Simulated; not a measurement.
Ionisation of the hassium ion Hs14+, [Rn] 5f8, to [Rn] 5f7 as the strength of local exchange is varied. All-electron calculation, Dirac Kohn-Sham, Slater X-alpha exchange (alpha = 2/3 is LDA exchange), no correlation, spin-unpolarised, spherical densities, finite nucleus; open shells fill j = l - 1/2 first; Fermi nuclear charge, rms radius 5.97 fm (estimated from 0.836 A^(1/3) + 0.57 fm). Program: a radial shooting solver on a logarithmic mesh with Libxc functionals.

| alpha | E(Hs14+) (hartree) | exchange (hartree) | IE (eV) | -e of the level emptied (eV) | <r> of it (bohr) |
|---|---|---|---|---|---|
| 0.575 | -42683.4787 | -524.1978 | 307.76 | 293.63 (5f7/2) | 0.7312 |
| 0.603 | -42709.0121 | -550.0356 | 309.46 | 295.30 (5f7/2) | 0.7297 |
| 0.667 | -42767.4284 | -609.2020 | 313.37 | 299.15 (5f7/2) | 0.7263 |
| 0.714 | -42810.3761 | -652.7486 | 316.25 | 302.00 (5f7/2) | 0.7239 |
| 0.758 | -42850.6194 | -693.5897 | 318.97 | 304.68 (5f7/2) | 0.7216 |
| 0.767 | -42858.8553 | -701.9524 | 319.53 | 305.23 (5f7/2) | 0.7211 |
| 0.81 | -42898.2257 | -741.9487 | 322.20 | 307.86 (5f7/2) | 0.7189 |
| 0.855 | -42939.4637 | -783.8784 | 325.00 | 310.62 (5f7/2) | 0.7166 |

NIST Atomic Spectra Database: 314 +/- 3 eV (theoretical). The Delta-SCF value meets it near alpha = 0.68. Spin polarisation and multiplet splitting are left out, so open shells lie too high by an amount that depends on their filling.

Beside tabulated values, note that spin-unpolarised runs miss the spin-polarisation part of the exchange energy of open shells.

Cost: 16 timed runs behind this took 0.14 s of wall time each, on one thread (processor not recorded).
